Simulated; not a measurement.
Reactions of CH$_{6}$BClSi, SMILES `CB([SiH3])Cl`.

Computed with an electronic-structure code on PBE0-D4/def2-TZVP structures; ΔE is electronic, products minus reactants. CBS: MP2 limit from def2 TZ/QZ plus the TZ coupled-cluster correction, frozen cores. This one scheme is used for every species. Functionals use def2-TZVPP. Elements past krypton have def2 core potentials. For Ga, Sb outer-core shells are correlated without core-valence functions, which leaves a few kJ/mol of doubt a bond. Scalar relativity is left out up to krypton. Each species was taken in one conformer, which may not be the lowest.

| reaction | r2SCAN-D4 (eV) |
| --- | --- |
| `CB([SiH3])Cl` + `CSBO` → `CSBO[SiH3]` + `CBCl` | -1.06 |
| `CB([SiH3])Cl` + `O[SiH]([SiH3])CCl` → `CB([SiH3])[SiH3]` + `O[SiH](Cl)CCl` | 0.00 |
| `CB([SiH3])Cl` + `O[SiH]` → `[SiH]O[SiH3]` + `CBCl` | -1.10 |
| `CB([SiH3])Cl` + `[OH][Ga]([Cl])[Cl]` → `[SiH3][O][Ga]([Cl])[Cl]` + `CBCl` | -1.14 |
| `CB([SiH3])Cl` + `[OH][Al-]1([OH])[O]C(C(F)(F)F)=CC(C(F)(F)F)=[O+]1` → `C[B-]1(Cl)OC(C(F)(F)F)=CC(C(F)(F)F)=[O+]1` + `[OH][Al]([OH])[SiH3]` | 0.84 |
| `CB([SiH3])Cl` + `C[O][Al]([OH])[Cl]` → `CB(Cl)Cl` + `C[O][Al]([OH])[SiH3]` | 0.42 |
| `CB([SiH3])Cl` + H₂O → `CB(O)[SiH3]` + HCl | -0.42 |
| `CB([SiH3])Cl` + `NC[SiH](N)O` → `OB([SiH3])Cl` + `C[SiH](N)CN` | -0.25 |
| `CB([SiH3])Cl` + `FCOBO[SiH3]` → `[SiH3]OBO[SiH3]` + `CB(Cl)CF` | -1.64 |
| `CB([SiH3])Cl` + `[OH][SbH][NH][SiH3]` → `CB(Cl)[SiH2]O` + `[SiH3][NH][SbH2]` | -0.53 |

Problem. Give the CCSD(T)/CBS values in the same order. (An estimate is asked.)

Solution. The program gave: -1.12, -0.01, -1.17, -1.21, 0.80, 0.45, -0.38, -0.22, -1.69, -0.53 eV.

Largest T1 diagnostic: 0.016, for `O[SiH]`.

Wall-clock times of runs on species here (2 to 20 atoms): PBE0-D4/def2-TZVPP single point (29 runs), 0.2 to 18 s each on 2 to 11 threads, plus one NVIDIA H100 GPU for 3 of the runs; CCSD(T)/def2-TZVPP single point (29 runs), 0.25 s to 16 min each on 2 to 11 threads, plus one NVIDIA H100 GPU for 3 of the runs. They ran on various AMD EPYC, Arm Neoverse and Intel Xeon processors (where recorded). Some hosts and some GPUs were shared, so the times are rough. The program was a development build.
